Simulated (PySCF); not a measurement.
Molecule: SMILES O=C(O)C#CC(F)(F)F, C₄HF₃O₂.

Bonds (- single, = double, # triple, : aromatic): O1=C2, C2-O3, C2-C4, C4#C5, C5-C6, C6-F7, C6-F8, C6-F9. O3 carries H10.

Frames of a GFN2-xTB Langevin trajectory at 600 K; GIAO PBE0/pcSseg-1 shieldings in PySCF 2.14, gas phase, non-relativistic; equivalent atoms averaged within each frame.

Chemical shifts δ = σref − σ; ¹⁷O (σ = 336.08 ppm) vs H2O; ¹³C (σ = 186.93 ppm), ¹H (σ = 31.72 ppm) against TMS; ¹⁹F (σ = 170.95 ppm) against CFCl3, all at this level. The references are static minima.

Question: How do the shifts (ppm) fluctuate along the trajectory?

Answer: 
```csv
time (fs),O1,O3,C2,C6,C5,C4,F7/F8/F9,H10
optimised geometry,466.2,214.2,155.5,123.3,78.6,82.7,-63.8,6.66
250,435.4,239.9,148.7,126.8,86.1,83.5,-50.0,7.58
425,451.2,219.0,151.9,128.4,86.6,86.1,-49.4,8.43
625,431.2,220.2,147.8,133.9,86.8,83.0,-32.8,5.57
800,451.2,226.8,155.0,129.7,86.2,100.2,-41.6,7.76
1000,415.8,195.8,147.6,127.9,83.1,88.9,-53.7,5.69
mean of frames,436.9,220.3,150.2,129.3,85.7,88.3,-45.5,7.01
standard deviation,14.9,16.0,3.2,2.8,1.5,7.0,8.4,1.30
```

5 frames give an uncertainty of the mean of about the standard deviation over 2.2 at best, since frames this close in time may not be independent; classical motion lacks zero-point vibration, and the reference would need the same averaging.

Timing: 6 timed runs behind this (PBE0/pcSseg-1 NMR shielding; inputs of 10 atoms) took 14 to 42 s of wall time each (median 41 s), on one thread of AMD EPYC 9R14 or Intel Xeon at 2.5 GHz. The hosts were shared with other jobs.
